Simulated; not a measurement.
Reactions of `[OH][In]([SH])[SH]`.

Computed with an electronic-structure code on PBE0-D4/def2-TZVP structures; ΔE is electronic, products minus reactants. CCSD(T)/CBS is the MP2 limit (def2-TZVPP, def2-QZVPP) plus CCSD(T) − MP2 in def2-TZVPP, frozen cores. This one scheme is used for every species, atoms too. Open shells (•) are unrestricted, without spin–orbit coupling. Spin–orbit coupling would lower the free atoms: a little for O, S; strongly for In. def2 core potentials past Kr. Bonds to Br, Cd, In are less sure, by a few kJ/mol each and by 10 to 20 or more in all where they break to atoms, as the def2 sets lack core-valence functions. Scalar relativity is left out up to krypton. One conformer a species, not always the lowest.

**Question.** Order these by ΔE at CCSD(T)/CBS, lowest first. (Best estimate.)
A. `[OH][In]([SH])[SH]` + H₂O → `[OH][In]([OH])[SH]` + H₂S
B. `[OH][In]([SH])[SH]` → 3 H• + In• + O• + 2 S•
C. `[OH][In]([SH])[SH]` + HBr → `[SH][In]([SH])[Br]` + H₂O
D. `[OH][In]([SH])[SH]` + `N[SiH2]O[SiH3]` → `[NH2][In]([OH])[SH]` + `[SiH3]O[SiH2]S`
E. `[OH][In]([SH])[SH]` + `[Cl][Cd][Cl]` → `[SH][In]([SH])[Cl]` + `[OH][Cd][Cl]`
F. `[OH][In]([SH])[SH]` + `O=CCBr` → `[SH][In]([SH])[Br]` + `O=CCO`
G. `[OH][In]([SH])[SH]` + H–F → `[F][In]([SH])[SH]` + H₂O
H. `[OH][In]([SH])[SH]` + `O[SiH3]` → `[OH][In]([SH])[O][SiH3]` + H₂S

**Answer.** C (-26.4 kcal/mol), F (-20.7 kcal/mol), G (-7.1 kcal/mol), E (+6.5 kcal/mol), H (+9.7 kcal/mol), A (+15.6 kcal/mol), D (+18.8 kcal/mol), B (+489.5 kcal/mol).

Largest T1 diagnostic: 0.016, for `[OH][In]([OH])[SH]`.

Wall times of runs on species here (2 to 11 atoms): PBE0-D4/def2-TZVPP single point (18 runs), 0.15 to 4.4 s each; MP2/def2-QZVPP single point (13 runs), 4.3 to 26 s each; PBE0-D4/def2-TZVP relaxation (18 runs), 0.6 to 78 s each; PBE0-D4/def2-TZVP vibrational analysis (18 runs), 0.8 s to 4 min each. They ran on 2 to 4 threads of various AMD EPYC, Arm Neoverse and Intel Xeon processors (where recorded). Some hosts were shared with other jobs. The program was a development build.
